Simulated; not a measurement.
The germanium ion Ge+, 31 electrons, occupied as [Ar] 3d10 4s2 4p0.5 5p0.5 (fractional occupations, a model configuration). All-electron calculation, Dirac Kohn-Sham, PBE, spin-unpolarised, spherical densities, point nucleus; open shells are shared between the two j in proportion to 2j + 1. Program: a radial shooting solver on a logarithmic mesh with Libxc functionals.

X-ray form factor f0, the Fourier transform of the density (f0(0) = 31):

sin(theta)/lambda (1/angstrom)  f0 (electrons)
0.05                                    30.252
0.1                                     28.908
0.15                                    27.361
0.2                                     25.617
0.25                                    23.848
0.3                                     22.145
0.4                                     18.988
0.5                                     16.176
0.6                                     13.752
0.8                                     10.176
1                                        8.056
1.25                                     6.626
1.5                                      5.774
2                                        4.442

Time and hardware: the run behind this took 0.14 s (wall time) on one thread (processor not recorded).
